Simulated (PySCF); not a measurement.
**The 6-electron isoelectronic series, spin-free X2C**

All values are computed (PySCF 2.14, energy differences of UHF-based or UKS calculations, no spin-orbit coupling). Each ion has its own even-tempered basis scaled to its charge (18s13p5d5f4g for the first); frozen: nothing. Ionisation energies in eV, correlation energies of the ion in mhartree.

```csv
ion,configuration,UHF,LDA,PBE,PBE0,r2SCAN,MP2 (all electrons),E_corr MP2,"NIST (with spin-orbit, Breit and QED)"
Pu⁸⁸⁺,[He] 2s2 2p2 (3P),29691.2,29679.1,29688.1,29689.2,29697.1,29691.7,-282.6,32800 ± 300 (t)
Am⁸⁹⁺,[He] 2s2 2p2 (3P),30403.7,30391.4,30400.6,30401.6,30409.7,30404.2,-285.0,33700 ± 300 (t)
Cm⁹⁰⁺,[He] 2s2 2p2 (3P),31126.6,31114.1,31123.5,31124.6,31132.8,31127.2,-287.6,34600 ± 300 (t)
Bk⁹¹⁺,[He] 2s2 2p2 (3P),31860.0,31847.4,31856.9,31858.0,31866.3,31860.6,-290.4,35500 ± 300 (t)
Cf⁹²⁺,[He] 2s2 2p2 (3P),32604.1,32591.2,32601.0,32602.0,32610.5,32604.7,-293.3,36500 ± 400 (t)
Es⁹³⁺,[He] 2s2 2p2 (3P),33358.9,33345.9,33355.8,33356.8,33365.5,33359.5,-296.3,37400 ± 400 (t)
Fm⁹⁴⁺,[He] 2s2 2p2 (3P),34124.6,34111.4,34121.5,34122.6,34131.3,34125.2,-299.6,38400 ± 400 (t)
Md⁹⁵⁺,[He] 2s2 2p2 (3P),34901.3,34887.9,34898.2,34899.3,34908.2,34901.9,-303.0,39500 ± 400 (t)
No⁹⁶⁺,[He] 2s2 2p2 (3P),35689.0,35675.5,35686.0,35687.0,35696.1,35689.7,-306.6,40500 ± 400 (t)
Lr⁹⁷⁺,[He] 2s2 2p2 (3P),36488.0,36474.3,36485.0,36486.1,36495.2,36488.7,-310.4,41600 ± 400 (t)
```

Each ion has its own basis, so a series isn't perfectly smooth.

NIST values marked (s) are semi-empirical, (t) theoretical. Open shells are high-spin determinants of the terms that Hund's rules give.

Spin-orbit coupling of the open shells is absent from the calculated values and included in NIST's; it grows fast with Z.

At high Z the X2C-1e correlation energies are inflated by the missing two-electron picture change in the 1s pairs.
